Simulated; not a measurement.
The numbers below are computed, except where a source is named.
Ga+, configuration [Ar] 3d10 4s2. Level of theory: Dirac Kohn-Sham, PBE, spin-unpolarised, spherical densities, point nucleus (a radial shooting solver on a logarithmic mesh with Libxc functionals).

X-ray form factor f0, the Fourier transform of the density (f0(0) = 30):

| sin(theta)/lambda (1/angstrom) | f0 (electrons) |
|---|---|
| 0.05 | 29.562 |
| 0.1 | 28.381 |
| 0.15 | 26.757 |
| 0.2 | 24.964 |
| 0.25 | 23.165 |
| 0.3 | 21.425 |
| 0.4 | 18.200 |
| 0.5 | 15.369 |
| 0.6 | 12.995 |
| 0.8 | 9.638 |
| 1 | 7.730 |
| 1.25 | 6.444 |
| 1.5 | 5.625 |
| 2 | 4.257 |

Time and hardware: the run behind this took 0.09 s on one thread (processor not recorded).
